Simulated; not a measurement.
Reactions of `[NH2][AlH][CH]=S`.

Isolated molecules relaxed with PBE0-D4/def2-TZVP; ΔE leaves out vibrations. CCSD(T)/CBS adds triple-zeta CCSD(T) − MP2 to the extrapolated MP2 energy (def2 sets, frozen cores). This one scheme is used for every species. DFT in def2-TZVPP. For Br, Ga outer-core shells are correlated without core-valence functions, which leaves a few kJ/mol of doubt a bond. Scalar relativity is left out up to krypton. Each species was taken in one conformer, which may not be the lowest.

```tsv
reaction	CCSD(T)/CBS(def2) (eV)
`[NH2][AlH][CH]=S` + `O[SiH2][SiH2]Cl` → `[NH2][AlH][SiH2][SiH2]Cl` + `OC=S`	0.95
`[NH2][AlH][CH]=S` + `[SiH3]N[SiH3]` → `[NH2][AlH][N]([SiH3])[SiH3]` + `C=S`	-0.98
`[NH2][AlH][CH]=S` + `CC([SiH3])C=N` → `C[CH]([SiH3])[AlH][NH2]` + `N=CC=S`	-0.07
`[NH2][AlH][CH]=S` + `[OH][GaH][CH2][SiH3]` → `[NH2][AlH][CH2][SiH3]` + `[OH][GaH][CH]=S`	?
`[NH2][AlH][CH]=S` + `N[SiH2]O[SiH2][SiH3]` → `[NH2][AlH][O][SiH2][SiH3]` + `N[SiH2]C=S`	?
`[NH2][AlH][CH]=S` + H₂ → `[NH2][AlH2]` + `C=S`	-0.07
`[NH2][AlH][CH]=S` + CH₃NH₂ → `C[NH][AlH][NH2]` + `C=S`	?
`[NH2][AlH][CH]=S` + NH₃ → `[NH2][AlH][NH2]` + `C=S`	-0.78
`[NH2][AlH][CH]=S` + `C=CBr` → `[NH2][AlH][Br]` + `C=CC=S`	-2.29
`[NH2][AlH][CH]=S` + `NB(O)Cl` → `NB(Cl)OC=S` + `[NH2][AlH2]`	0.53
```

Task: Fill in the missing values. (Estimate.)

Result: The calculation gave: `[NH2][AlH][CH]=S` + `[OH][GaH][CH2][SiH3]` → `[NH2][AlH][CH2][SiH3]` + `[OH][GaH][CH]=S`: +0.04 eV; `[NH2][AlH][CH]=S` + `N[SiH2]O[SiH2][SiH3]` → `[NH2][AlH][O][SiH2][SiH3]` + `N[SiH2]C=S`: -0.29 eV; `[NH2][AlH][CH]=S` + CH₃NH₂ → `C[NH][AlH][NH2]` + `C=S`: -0.77 eV.

Largest T1 diagnostic: 0.018, for `OC=S`.

Wall-clock times of runs on species here (2 to 15 atoms): PBE0-D4/def2-TZVPP single point (27 runs), 0.05 to 6 s each on 2 to 4 threads, plus one NVIDIA H100 GPU for one of the runs; PBE0-D4/def2-TZVP vibrational analysis (20 runs), 0.15 s to 3.1 min each on 2 to 4 threads. They ran on various AMD EPYC, Arm Neoverse and Intel Xeon processors (where recorded). Some hosts and some GPUs were shared, so the times are rough. The program was a development build.
